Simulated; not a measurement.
Question: These are the eigenvalues of the occupied orbitals of an atom or ion with whole-number occupations (eV). All-electron calculation, Dirac Kohn-Sham, PBE, spin-unpolarised, spherical densities, finite nucleus; Fermi nuclear charge, rms radius of each element as measured or else 0.836 A^(1/3) + 0.57 fm. Program: a radial shooting solver on a logarithmic mesh with Libxc functionals.

1s1/2: -211628.3
2s1/2: -44292.83
2p1/2: -43366.87
2p3/2: -30046.54
3s1/2: -12437.71
3p1/2: -11945.70
3p3/2: -8702.778
3d3/2: -7894.849
3d5/2: -7367.764
4s1/2: -4064.386
4p1/2: -3814.304
4p3/2: -2875.857
4d3/2: -2479.572
4d5/2: -2334.017
4f5/2: -1816.418
4f7/2: -1772.910
5s1/2: -1536.169
5p1/2: -1420.101
5p3/2: -1135.539
5d3/2: -962.1423
5d5/2: -921.1143
6s1/2: -734.7410
5f5/2: -709.5754
5f7/2: -699.1701

Which element is it, and in what charge state? The configuration may be excited.

Answer: Z = 116, livermorium, charge +26: Lv26+ in [Hg] 5f(5/2: 5, 7/2: 5). The list shows which subshells hold electrons but not how many an open one holds; the 1s level, -7777.2 hartree, gives Z - s = 124.7 by -(Z - s)^2/2, which with screening and relativity narrows Z to a few neighbours, and the depths of the outer levels then fix element, charge and occupations together.

Run time: the calculation behind this took 0.23 s on one thread (processor not recorded).
